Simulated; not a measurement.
Consider the cleavage of the B–Si bond: `CB[SiH](C)F` + `NC[SiH3]` → `CBNC[SiH3]` + `C[SiH2]F`.

Computed with an electronic-structure code on PBE0-D4/def2-TZVP structures; ΔE is electronic, products minus reactants. CCSD(T)/CBS adds triple-zeta CCSD(T) − MP2 to the extrapolated MP2 energy (def2 sets, frozen cores). DFT in def2-TZVPP. One conformer a species, not always the lowest.

| level | ΔE (kJ/mol) | difference from CCSD(T)/CBS |
| --- | --- | --- |
| PBE-D4 | -171.7 | 6.2 |
| r2SCAN-D4 | -177.5 | 0.4 |
| PBE0-D4 | -172.7 | 5.2 |
| ωB97X-V | -173.9 | 4.0 |
| ωB97M-V | -180.2 | -2.3 |
| B2PLYP | -182.9 | -5.0 |
| PBE | -171.8 | 6.1 |
| HF/def2-TZVPP | -177.9 | 0.0 |
| SCS-MP2/def2-TZVPP | -184.8 | -6.9 |
| CCSD/def2-TZVPP | -178.5 | -0.6 |
| HF/def2-QZVPP | -178.3 | -0.4 |
| MP2/def2-QZVPP | -186.0 | -8.1 |
| SCS-MP2/def2-QZVPP | -183.6 | -5.7 |
| HF/CBS(def2) | -178.4 | -0.5 |
| MP2/CBS(def2) | -184.9 | -7.0 |
| CCSD/CBS(def2) | -176.3 | 1.6 |
| CCSD(T)/CBS | -177.9 | 0 |

Largest T1 diagnostic among the species: 0.012.

CCSD(T)/CBS has its own doubt, a few kJ/mol and more with outer-core shells, so smaller differences from it don't rank the levels.

Wall times of runs on species here: CCSD(T)/def2-TZVPP single point (4 runs), 1.9 s to 3.5 min each. They ran on 2 to 4 threads of various AMD EPYC, Arm Neoverse and Intel Xeon processors, plus one NVIDIA H100 GPU for one of the runs. Shared hosts and GPUs; development build.
